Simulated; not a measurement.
Relaxations of different proposals for one formula. WO(OH)4. Multiplicity 1 throughout.

The numbers are results of PBE/def2-TZVP with def2 ECPs, restricted as run, not measurements.

|  | start | first stationary point | final structure | point group | ΔE (kcal/mol) |
|---|---|---|---|---|---|
| A | pentagonal planar | minimum | same bonds, square pyramidal | C1 | 0.0 |
| B | trigonal bipyramidal | minimum | same bonds, distorted trigonal bipyramidal; against C: sorted bond angles differing by up to 25° | Cs | 4.4 |
| C | trigonal bipyramidal | minimum | same bonds, square pyramidal | C1 | 0.0 |
| D | square pyramidal | first-order saddle (Cs; square pyramidal; against the end: another conformation, H–O–W–O torsions 4/40/60° against 2/11/14/41/51/52°) | same bonds, square pyramidal | C1 | 0.0 |
| E | square pyramidal | minimum | same bonds, five-coordinate with largest angles of 161° and 132°; against C: sorted bond angles differing by up to 15°; H–O–W–O torsions 0/8/66° against 2/11/14/41/51/52° | Cs | 0.6 |

A symmetric start tends to keep its symmetry and may stop on a saddle point; such points were followed down their imaginary modes. ΔE is the electronic energy of the final structure above the lowest one found. Bonds are judged by distance (1.2 times the sum of covalent radii, 1.32 for bridging hydrogen, 1.5 where pieces are held stiffly; atoms across a flat four-ring of two O, N, S or halogen bridges, and doubly bridged s-block atoms, are not joined). An optimiser finds the nearest stationary point, so a lower structure may exist.
Spin–orbit coupling is left out, which matters for heavy atoms.
